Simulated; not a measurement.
Harmonic frequencies (cm⁻¹) at PBE0-D4/def2-TZVP from the program: 183, 377, 555, 671, 698, 753, 985, 998, 1001, 1159, 1308, 1577, 1645, 3164, 3882.

Each molecule was computed in one conformer, which needn't be the lowest.

Problem. Which molecule is it?
A. `OB1N=CO1`
B. `O=C1NB1O`
C. `N#COBO`
D. `NC#CF`

Solution. A.

Wall times of runs on species here: PBE0-D4/def2-TZVP vibrational analysis (4 runs), 45 to 87 s each. They ran on 2 threads of various Arm Neoverse and Intel Xeon processors. Shared hosts; development build.
